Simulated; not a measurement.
One composition, many first guesses: C2H7FSi, drawn as C[C@@H](F)[SiH3]. Multiplicity 1 throughout.

Atoms are numbered as in this geometry, which each start damages in one way:

```xyz
11

C     -1.2389     0.4562     0.4453
C     -0.3424    -0.5969    -0.1935
F     -0.7675    -0.8480    -1.4851
Si     1.4390    -0.0185    -0.2360
H     -0.9170     0.6553     1.4899
H     -2.2872     0.0906     0.4634
H     -1.2028     1.4019    -0.1370
H     -0.3981    -1.5370     0.3945
H      1.9051     0.2341     1.1356
H      1.5343     1.2201    -1.0229
H      2.2754    -1.0578    -0.8540
```
Charge 0, spin multiplicity 1.

A. all coordinates scaled by 1.40
B. positions of C2 and Si4 exchanged
C. all coordinates scaled by 1.20
D. H7 moved onto C2
E. bond Si4-H9 stretched by 1.4 A

Question: From which guess does PBE/def2-TZVP, restricted reach the lowest energy?

Answer: B (final structure: C[SiH](C)F; Cs).

|  | first stationary point | final structure | point group | ΔE (kcal/mol) |
|---|---|---|---|---|
| A | minimum | same bonds | C1 | 65.3 |
| B | minimum | C[SiH](C)F | Cs | 0.0 |
| C | minimum | same bonds | C1 | 65.3 |
| D | minimum | same bonds | C1 | 65.3 |
| E | minimum | same bonds | C1 | 65.3 |

ΔE is the electronic energy of the final structure above the lowest one found. Bonds are judged by distance (1.2 times the sum of covalent radii, 1.32 for bridging hydrogen, 1.5 where pieces are held stiffly; atoms across a flat four-ring of two O, N, S or halogen bridges, and doubly bridged s-block atoms, are not joined). These are local relaxations, not a global search.
